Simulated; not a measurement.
All-electron atom: Rf2+ in [Rn] 5f14 7s2. Calculated with a radial shooting solver on a logarithmic mesh with Libxc functionals: scalar-relativistic Kohn-Sham, LDA (Slater exchange, Perdew-Wang correlation), spin-unpolarised, spherical densities, finite nucleus; Fermi nuclear charge, rms radius 5.95 fm (estimated from 0.836 A^(1/3) + 0.57 fm).

Normalised radial functions P(r) = r R(r), r in bohr:

r,5s,6p
0.00267,0.3443,0.0171
0.003647,0.3581,0.0272
0.004983,0.3424,0.0425
0.006807,0.2807,0.0649
0.0093,0.1569,0.0956
0.0127,-0.0340,0.1336
0.01736,-0.2678,0.1716
0.02371,-0.4684,0.1923
0.03239,-0.5030,0.1663
0.04426,-0.2420,0.0649
0.06046,0.2822,-0.1042
0.0826,0.7067,-0.2477
0.1128,0.4827,-0.2028
0.1542,-0.4296,0.0866
0.2106,-1.0235,0.3519
0.2877,-0.2534,0.1794
0.3899,1.1772,-0.3277
0.5327,1.6778,-0.4934
0.7278,0.9950,0.0701
0.9942,0.2883,0.7835
1.358,0.0388,0.9796
1.856,0.0021,0.6747
2.535,0.0000,0.2841
3.463,0.0000,0.0693
4.731,0.0000,0.0084
6.464,0.0000,0.0004
8.831,0.0000,0.0000

5s: eigenvalue -542.77 eV, 4 radial nodes at r = 0.0121, 0.0517, 0.135, 0.304 bohr, <r> = 0.525 bohr, 90 % of the charge inside 0.739 bohr. 6p: eigenvalue -52.271 eV, 4 radial nodes at r = 0.0504, 0.143, 0.322, 0.708 bohr, <r> = 1.44 bohr, 90 % of the charge inside 2.08 bohr.

Run time: the run behind this needed 0.15 s (wall time) on one thread (processor not recorded).
